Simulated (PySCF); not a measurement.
Spectrum to structure. Method used: TDDFT wB97X-D/def2-SVPD, vertical, gas phase, core orbitals frozen in the response in PySCF. Geometries: GFN2-xTB, one conformer each.

```tsv
state	E (eV)	f	main configurations (H = HOMO, L = LUMO)
S1	5.82	0.291	H→L (90%)
S2	6.34	0.061	H→L+1 (51%), H→L+2 (14%), H→L+4 (14%)
S3	6.60	0.113	H→L+3 (26%), H-1→L (24%), H→L+2 (11%)
S4	6.71	0.099	H-1→L (47%), H→L+4 (30%), H→L+2 (11%)
S5	6.76	0.0017	H→L+3 (24%), H→L+4 (23%), H→L+1 (17%)
S6	6.85	0.038	H→L+2 (43%), H→L+5 (13%), H-1→L+1 (11%)
S7	7.16	0.012	H→L+5 (40%), H→L+3 (11%), H-1→L+5 (9%)
S8	7.33	0.069	H-1→L+3 (22%), H-1→L+1 (20%), H-1→L+2 (14%)
```

**Question.** Which structure fits? All have the formula C5H10OSi.
A. `CO[C@@H]1C=CC[SiH2]1`
B. `C=C1CO[SiH2][C@H]1C`
C. `CO[SiH]1CC=CC1`
D. `[SiH2]1C[C@H]1C(=C)OC`

**Answer.** D. Its S1, at 5.82 eV, is the lowest among the candidates; the nearest of the others has S1 at 6.30 eV. S1 is HOMO→LUMO (90%). Löwdin shares by element: HOMO carbon 62% or more, silicon 12% (atoms not listed hold the other 26%); LUMO silicon 37%, hydrogen 20% or more, carbon 10% or more (atoms not listed hold the other 33%). At the same level the other candidates give, for their lowest levels:
- `CO[C@@H]1C=CC[SiH2]1`: 6.30 eV (f 0.021); 6.66 eV (f 0.033); 6.88 eV (f 0.005); 7.26 eV (f 0.143); 7.41 eV (f 0.015); T1 4.58 eV; HOMO -8.70, LUMO 2.09 eV
- `C=C1CO[SiH2][C@H]1C`: 6.64 eV (f 0.213); 6.86 eV (f 0.068); 7.13 eV (f 0.018); 7.21 eV (f 0.060); 7.56 eV (f 0.005); T1 4.32 eV; HOMO -9.06, LUMO 1.56 eV
- `CO[SiH]1CC=CC1`: 6.93 eV (f 0.012); 7.22 eV (f 0.147); 7.35 eV (f 0.028); 7.38 eV (f 0.009); 7.46 eV (f 0.012); T1 4.60 eV; HOMO -8.82, LUMO 2.23 eV

Shape of the structure used: `[CH2:1]=[C:2]([O:3][CH3:4])[C@@H:5]1[CH2:6][SiH2:7]1`: C1–C2–O3–C4 0°, C1–C2–C5–C6 -143°.
Triplets come from the Tamm–Dancoff approximation.

Cost: 4 timed runs behind this (TDDFT wB97X-D/def2-SVPD; inputs of 17 atoms) took 59 s to 1.9 min of wall time each, on one thread of various Arm Neoverse processors. The hosts were shared with other jobs.
